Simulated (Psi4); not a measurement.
C$_{6}$H$_{7}$, charge +1, singlet, geometry from GFN2-xTB (a state made from the parent by changing its charge); SVWN/6-31G (Psi4).

The Psi4 input:
```
memory 2 GB

molecule {
1 1
  C    -0.78987311   -1.14159049    0.06111148
  C     0.56046502   -1.29367047    0.22561054
  C     1.40035903   -0.17551598    0.17286881
  C     0.89539825    1.11119779   -0.04588995
  C    -0.45024024    1.29702185   -0.21419859
  C    -1.37617678    0.17248506   -0.16988361
  H    -1.45061302   -1.99634301    0.09942031
  H     0.98628658   -2.27117768    0.39633386
  H     2.46545691   -0.30901153    0.30435096
  H     1.57421795    1.95025323   -0.08024965
  H    -0.85430503    2.28523317   -0.38395338
  H    -2.16951941    0.36691078    0.57358255
  H    -1.99111696    0.15456846   -1.08719675
}

set basis 6-31g
set soscf true

energy('svwn')
print_variables()
```

Output, abridged:

```
   => Loading Basis Set <=

    Name: 6-31G
    Role: ORBITAL
    Keyword: BASIS

         ---------------------------------------------------------
                                   SCF
               by Justin Turney, Rob Parrish, Andy Simmonett
                          and Daniel G. A. Smith
                              RKS Reference
         ---------------------------------------------------------

  ==> Geometry <==

    Molecular point group: c1
    Full point group: C1

    Geometry (in Angstrom), charge = 1, multiplicity = 1:

       Center              X                  Y                   Z               Mass
    ------------   -----------------  -----------------  -----------------  -----------------
         C           -0.807940686493    -1.139325964395     0.058881109265    12.000000000000
         C            0.542397443507    -1.291405944395     0.223380169265    12.000000000000
         C            1.382291453507    -0.173251454395     0.170638439265    12.000000000000
         C            0.877330673507     1.113462315605    -0.048120320735    12.000000000000
         C           -0.468307816493     1.299286375605    -0.216428960735    12.000000000000
         C           -1.394244356493     0.174749585605    -0.172113980735    12.000000000000
         H           -1.468680596493    -1.994078484395     0.097189939265     1.007825032230
         H            0.968219003507    -2.268913154395     0.394103489265     1.007825032230
         H            2.447389333507    -0.306747004395     0.302120589265     1.007825032230
         H            1.556150373507     1.952517755605    -0.082480020735     1.007825032230
         H           -0.872372606493     2.287497695605    -0.386183750735     1.007825032230
         H           -2.187586986493     0.369175305605     0.571352179265     1.007825032230
         H           -2.009184536493     0.156832985605    -1.089427120735     1.007825032230

  Running in c1 symmetry.

  Rotational constants: A =      0.18151  B =      0.18089  C =      0.09201 [cm^-1]
  Rotational constants: A =   5441.47322  B =   5423.07746  C =   2758.49018 [MHz]
  Nuclear repulsion =  212.138804687122985

  Charge       = 1
  Multiplicity = 1
  Electrons    = 42
  Nalpha       = 21
  Nbeta        = 21

  ==> Algorithm <==

  SCF Algorithm Type is DF.
  DIIS enabled.
  MOM disabled.
  Fractional occupation disabled.
  Guess Type is SAD.
  Energy threshold   = 1.00e-06
  Density threshold  = 1.00e-06
  Integral threshold = 1.00e-12

  ==> Primary Basis <==

  Basis Set: 6-31G
    Blend: 6-31G
    Number of shells: 44
    Number of basis functions: 68
    Number of Cartesian functions: 68
    Spherical Harmonics?: false
    Max angular momentum: 1

  ==> DFT Potential <==

   => LibXC <=

    Version 7.1.2
    S. Lehtola, C. Steigemann, M. J. T. Oliveira, and M. A. L. Marques,  SoftwareX 7, 1–5 (2018) (10.1016/j.softx.2017.11.002)

   => Composite Functional: SVWN <=

    Slater exchange
    Vosko, Wilk & Nusair (VWN5_RPA)
    P. A. M. Dirac,  Math. Proc. Cambridge Philos. Soc. 26, 376 (1930) (10.1017/S0305004100016108)
    F. Bloch,  Z. Phys. 57, 545 (1929) (10.1007/BF01340281)
    S. H. Vosko, L. Wilk, and M. Nusair,  Can. J. Phys. 58, 1200 (1980) (10.1139/p80-159)

    Deriv               =              1
    GGA                 =          FALSE
    Meta                =          FALSE

    Exchange Hybrid     =          FALSE
    MP2 Hybrid          =          FALSE

   => Exchange Functionals <=

    1.0000         XC_LDA_X

   => Correlation Functionals <=

    1.0000   XC_LDA_C_VWN_RPA

   => LibXC Density Thresholds  <==

    XC_LDA_C_VWN_RPA:  1.00E-15
    XC_LDA_X:  1.00E-15

   => Molecular Quadrature <=

    Radial Scheme          =       TREUTLER
    Pruning Scheme         =           NONE
    Nuclear Scheme         =       TREUTLER

    Blocking Scheme        =         OCTREE
    BS radius alpha        =              1
    Pruning alpha          =              1
[...]

    Name: (6-31G AUX)
    Role: JKFIT
    Keyword: DF_BASIS_SCF

  ==> Integral Setup <==

  SCF_SUBTYPE=INCORE selected. In-core MEM_DF algorithm will be used.
  Using in-core AOs.

  ==> MemDFJK: Density-Fitted J/K Matrices <==

    J tasked:                   Yes
    K tasked:                    No
    wK tasked:                   No
    Algorithm:                 Core
    Schwarz Cutoff:           1E-12
    Mask sparsity (%):       0.6920
    Fitting Condition:        1E-10

   => Auxiliary Basis Set <=

  Basis Set: (6-31G AUX)
    Blend: CC-PVDZ-JKFIT
    Number of shells: 207
    Number of basis functions: 661
    Number of Cartesian functions: 661
    Spherical Harmonics?: false
    Max angular momentum: 3

  Minimum eigenvalue in the overlap matrix is 9.8904927196E-04.
  Reciprocal condition number of the overlap matrix is 1.7461007770E-04.
    Using symmetric orthogonalization.

  ==> Pre-Iterations <==

  SCF Guess: Superposition of Atomic Densities via on-the-fly atomic UHF (no occupation information).

   -------------------------
    Irrep   Nso     Nmo
   -------------------------
     A         68      68
   -------------------------
    Total      68      68
   -------------------------

  ==> Iterations <==

                           Total Energy        Delta E     RMS |[F,P]|

   @DF-RKS iter SAD:  -231.15953400273560   -2.31160e+02   0.00000e+00
   @DF-RKS iter   1:  -230.80239228307261    3.57142e-01   1.12309e-02 DIIS/ADIIS
   @DF-RKS iter   2:  -230.60408173029464    1.98311e-01   1.40184e-02 DIIS/ADIIS
   @DF-RKS iter   3:  -231.12689486363826   -5.22813e-01   2.10660e-03 DIIS/ADIIS
   @DF-RKS iter   4:  -231.12941888915458   -2.52403e-03   2.01738e-03 SOKS, nmicro=5
   @DF-RKS iter   5:  -231.14128260798731   -1.18637e-02   5.18082e-05 SOKS, nmicro=5
   @DF-RKS iter   6:  -231.14131170598355   -2.90980e-05   1.12077e-06 SOKS, nmicro=5
   @DF-RKS iter   7:  -231.14131171062630   -4.64274e-09   4.03934e-08 SOKS, nmicro=conv
  Energy and wave function converged.

  ==> Post-Iterations <==

   Electrons on quadrature grid:
      Ntotal   =   42.0000578336 ; deviation = 5.783e-05

    Orbital Energies [Eh]
    ---------------------

    Doubly Occupied:

[...]
    Virtual:

[...]
    Final Occupation by Irrep:
              A
    DOCC [    21 ]
    NA   [    21 ]
    NB   [    21 ]

  @DF-RKS Final Energy:  -231.14131171062630

   => Energetics <=

    Nuclear Repulsion Energy =            212.1388046871229847
    One-Electron Energy =                -722.3838802257138241
    Two-Electron Energy =                 312.5759866969794984
    DFT Exchange-Correlation Energy =     -33.4722228690149279
    Empirical Dispersion Energy =           0.0000000000000000
    VV10 Nonlocal Energy =                  0.0000000000000000
    Total Energy =                       -231.1413117106262973

Computation Completed

Properties will be evaluated at   0.000000,   0.000000,   0.000000 [a0]

Properties computed using the SCF density matrix

 Multipole Moments:

 ------------------------------------------------------------------------------------
     Multipole            Electronic (a.u.)      Nuclear  (a.u.)        Total (a.u.)
 ------------------------------------------------------------------------------------

 L = 1.  Multiply by 2.5417464519 to convert [e a0] to [Debye]
 Dipole X            :          0.9798541           -1.4681391           -0.4882850
 Dipole Y            :         -0.1228114            0.1840113            0.0611999
 Dipole Z            :          0.1209591           -0.1812360           -0.0602769
 Magnitude           :                                                    0.4957832

 ------------------------------------------------------------------------------------

  Variable Map:
  ----------------------------------------------------------------------------
[...]
  Array Variable Map:
  ----------------------------------------------------------------------------
[...]
[...]
```
